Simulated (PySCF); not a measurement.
## Structure revision by computed shifts

A compound C₇H₄FN gives the data below (simulated from a calculation) and was assigned the structure `N#Cc1ccccc1F`.

$^{13}$C{$^{1}$H} NMR (computed): δ 175.1 (C), 142.4 (CH, 2C), 123.7 (C), 122.5 (CH, 2C), 113.2 (C).

$^{1}$H NMR (300 MHz, computed): δ 8.00 (m, 2H), 7.46 (m, 2H).

- GFN2-xTB geometry
- PBE0/pcSseg-1 with gauge-including orbitals
- run in PySCF 2.14.0 with density-fitted response routines
- a single conformation, equivalent nuclei averaged, isolated molecule, non-relativistic

Shifts are taken against calculated references (same method and geometry level): $^{1}$H and $^{13}$C vs TMS.

(1) Compare with the shifts computed for the proposed structure, pairing carbons in order of shift.

(2) Which isomer fits?

Answers

(1) Atom-mapped SMILES (the numbers label the heavy atoms): `[N:1]#[C:2][c:3]1[cH:4][cH:5][cH:6][cH:7][c:8]1[F:9]`. Each H is labelled by its parent atom.

```tsv
atom	computed for proposal	given list	difference
C8	175.0	175.1	-0.1
C4	142.0	142.4	-0.4
C6	139.8	142.4	-2.6
C5	129.6	123.7	+5.9
C7	122.8	122.5	+0.3
C2	119.5	122.5	-3.0
C3	106.7	113.2	-6.5
```

The rms difference is 3.7 ppm and the largest -6.5 ppm at C3 (substituted aromatic carbon). The proposal also would give 7 carbon signals, not 5. The carbon types in order of shift don't match either: C, CH, CH, CH, CH, C, C for the proposal against C, CH, CH, C, CH, CH, C in the data. The proposal doesn't fit.

(2) SMILES N#Cc1ccc(F)cc1.

1. Carbon types of the structure: 3 × C, 4 × CH, which accounts for all hydrogens.
2. δC 175.1: aromatic carbon bearing fluorine; an ipso carbon deshielded by its heteroatom.
3. δC 142.4, 122.5: aromatic CH.
4. δC 123.7: nitrile carbon; this is the usual window of a C≡N carbon, which has no attached hydrogen.
5. δC 113.2: substituted aromatic carbon.

Other isomers checked: N#C/C=C1/C=CC=C1F (rms 7.7 ppm).

The data come from this structure; uniqueness wasn't tested.

Splittings by $^{19}$F in the carbon and heteronuclear signals aren't shown, as no couplings were computed. Shifts are as computed. Against solution values, carbons near 30 ppm lie about +3 ppm off and those near 130 ppm about +5 ppm. Of 1211 compounds with measured shifts, 218 miss one by over three times the rms of a fit or turn the order of signals round; such compounds aren't used in these exercises. Multiplicities follow the n + 1 count of equivalent neighbours, as no J values were calculated; m marks all less simple cases, F and P coupling included.

Time and hardware: 3 timed runs behind this (PBE0/pcSseg-1 NMR shielding; inputs of 13 atoms) needed 21 to 69 s of wall time each, on one thread of Intel Xeon at 2.5 GHz (where recorded). Some hosts were shared, so the times are rough.
